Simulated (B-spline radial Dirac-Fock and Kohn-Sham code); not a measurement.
## Internal conversion coefficients of Rg at 235 keV

Z = 111 (roentgenium), transition energy 235 keV. The computed values come from a radial atomic solver: a Dirac-Hartree-Slater potential of the neutral atom with a Latter tail (no hole, which puts coefficients of high multipoles low close above an edge), finite nucleus with surface currents. Subshells that would emit electrons below 1 keV are left out.

```csv
subshell,electron energy (keV),E2,E4,M1,M4,M5
K,47.63,0.108,0.129,8.77,12.7,9.50
L1,197.00,0.148,6.87,1.90,105,392
L2,197.91,0.877,63.8,0.389,28.1,123
L3,208.30,0.241,10.8,0.00367,183,1330
M1,224.82,0.0462,2.80,0.473,39.6,174
M2,225.28,0.254,22.5,0.109,10.8,52.6
M3,227.79,0.0761,3.64,0.00108,70.5,570
M4,228.54,0.00150,1.14,6.27e-05,1.92,19.4
M5,228.98,0.000401,0.671,3.04e-05,2.79,51.1
N1,232.10,0.0143,0.927,0.139,12.8,58.6
N2,232.33,0.0756,7.05,0.0322,3.45,17.3
N3,233.04,0.0232,1.13,0.000325,22.6,188
N4,233.41,0.000533,0.417,2.20e-05,0.715,7.38
N5,233.53,0.000138,0.247,1.06e-05,1.04,19.5
N6,234.01,1.36e-06,0.000329,1.14e-07,0.00402,0.0949
N7,234.04,1.37e-06,0.000609,1.09e-07,0.000812,0.0746
total,,1.91,126,11.9,510,3120
```

Task: For a pure E4 transition, what fraction of decays emits a photon?

Result: 1/(1 + α) = 0.00790 with the total α = 126; the total includes the outer subshells that are not listed.
